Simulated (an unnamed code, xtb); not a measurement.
One start relaxed at several levels (xtb for GFN2-xTB, else the unnamed code in def2-SVP; the unnamed code runs restricted): Si(OEt)4, reference geometry (rough xTB geometry).

```xyz
33

C      2.9844     2.0170     1.6660
C      1.5045     1.7716     1.4139
O      1.3479     0.5575     0.7138
Si     0.0011    -0.0036     0.0038
O      0.3859    -1.4369    -0.6539
C      0.9415    -2.5565    -0.0004
C      0.8772    -3.7606    -0.9269
O     -1.1446    -0.0454     1.1516
C     -2.4897    -0.4444     1.0119
C     -3.1230    -0.5635     2.3893
O     -0.5850     0.9208    -1.1963
C      0.0450     1.2243    -2.4213
C     -0.7405     2.3135    -3.1346
H      3.1171     2.9365     2.2301
H      3.5160     2.0960     0.7217
H      3.4034     1.1883     2.2302
H      1.0737     2.5914     0.8283
H      0.9582     1.7069     2.3605
H      1.9793    -2.3309     0.2660
H      0.3887    -2.7538     0.9248
H     -0.1570    -3.9949    -1.1658
H      1.3367    -4.6220    -0.4495
H      1.4034    -3.5419    -1.8523
H     -2.5355    -1.4039     0.4849
H     -3.0179     0.3006     0.4074
H     -4.1674    -0.8470     2.2944
H     -3.0564     0.3877     2.9103
H     -2.6017    -1.3151     2.9764
H      0.0867     0.3165    -3.0318
H      1.0725     1.5539    -2.2327
H     -0.7599     3.2170    -2.5308
H     -0.2804     2.5355    -4.0930
H     -1.7639     1.9853    -3.2960
```
Charge 0, spin multiplicity 1.

Bonds are judged by distance (1.2 times the sum of covalent radii, 1.32 for bridging hydrogen, 1.5 where pieces are held stiffly; atoms across a flat four-ring of two O, N, S or halogen bridges, and doubly bridged s-block atoms, are not joined).

```
level                                                    first stationary point  lowering from it (kcal/mol)          final structure  point group  C–C bonds (Å)  C–O bonds (Å)  O–Si bonds (Å)  lowest mode (cm⁻¹)  rough cost (core-s, shared machine)
--------  ---------------------------------------------------------------------  ---------------------------  -----------------------  -----------  -------------  -------------  --------------  ------------------  -----------------------------------
GFN2-xTB   very flat minimum (lowest mode 8 cm⁻¹; its symmetry is not resolved)                          0.0  same bonds, tetrahedral           D2          1.521          1.411           1.623                   8                                    -
PBE       very flat minimum (lowest mode 14 cm⁻¹; its symmetry is not resolved)                          0.0  same bonds, tetrahedral           S4          1.520          1.428           1.662                  14                                 3000
PBE0      very flat minimum (lowest mode 16 cm⁻¹; its symmetry is not resolved)                          0.0  same bonds, tetrahedral           S4     (withheld)          1.411      (withheld)                  16                                 9000
```

Task: Estimate the withheld PBE0 entries.

Result: 
- PBE0, C–C bonds (Å): 1.511
- PBE0, O–Si bonds (Å): 1.644

GFN2-xTB: Another start of this set ends 3.15 kcal/mol lower at this level (tetrahedral; that end against this one: another conformation, C–C–O–Si torsions 66/79/81/171° against 178°; C1).
PBE: Another start of this set ends 0.32 kcal/mol lower at this level (tetrahedral; that end against this one: another conformation, C–C–O–Si torsions 83/157/158° against 164°; C2).
PBE0: Another start of this set ends 0.21 kcal/mol lower at this level (tetrahedral; that end against this one: another conformation, C–C–O–Si torsions 83/162/163/164° against 165°; C1).
